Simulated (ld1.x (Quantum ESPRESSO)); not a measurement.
Ge: PAW pseudisation with LDA (PZ), scalar-relativistic reference atom.

ld1.x (Quantum ESPRESSO) 7.5 input, shortened:

```
&input
   title='Ge', zed=32., rel=1, dft='PZ', iswitch=3,
   config='[Ar] 3d10 4s1.5 4p2.5 4f-2'
 /
 &inputp
   pseudotype=3, lpaw=.true., tm=.true., lloc=-1, rcloc=0.90,
   nlcc=.true., new_core_ps=.true., rcore=0.65,
   which_augfun='PSQ', rmatch_augfun_nc=.true.
 /
7
3S  1  0   2.00   0.00  1.10  1.25  0.0
4S  2  0   1.50   0.00  1.10  1.25  0.0
3P  2  1   6.00   0.00  0.90  0.95  0.0
4P  3  1   2.50   0.00  0.90  0.95  0.0
3D  3  2  10.00   0.00  0.75  0.95  0.0
3D  3  2   0.00  -1.50  0.75  0.95  0.0
4F  4  3  -2.00   0.15  1.05  1.25  0.0
 &test
   configts(1)='3s2 3p6 3d10 4s1.5 4p2.5'
 /
```

All-electron outer shells of the reference configuration (LDA (PZ), scalar-relativistic, ld1.x):

```csv
shell,level (eV),outermost node (bohr),outermost maximum (bohr)
2s,-1370.33,0.06,0.18
2p,-1198.94,–,0.14
3s,-168.64,0.26,0.54
3p,-116.28,0.23,0.54
3d,-30.43,–,0.50
4s,-12.45,0.77,1.73
4p,-4.40,0.82,2.16
```

(1) Is the overlap operator S = 1 + Σ q|β⟩⟨β| positive definite (Bessel basis up to 400 Ry)?

(2) Tests: 3s2 3p6 3d10 4s2 4p2; 3s2 3p6 3d10 4s2 4p1; 3s2 3p6 3d10 4s2 4p0; 3s2 3p6 3d9 4s2 4p2; 3s2 3p6 3d10 4s0 4p4; 3s2 3p6 3d10 4s1 4p2; 3s2 3p6 3d10 4s1 4p3. Which has the largest error in its energy relative to the reference configuration, and how large is it?

Answers

(1) No: its lowest eigenvalue is -0.183, in the p channel, so the generalised eigenproblem breaks down once the basis is large enough.

(2) 3s2 3p6 3d9 4s2 4p2, with +14 meV (all-electron minus pseudo) on +34.96 eV.

The ghost test of this file was not conclusive. Its overlap operator is not positive definite in a basis up to 400 Ry (lowest eigenvalue s -0.02, p -0.18), so the file is unfit for use: the generalised eigenproblem breaks down once the basis is large enough, and its test numbers describe a broken file.

Cost: the calculation behind this took 1.9 s on one thread (processor not recorded).
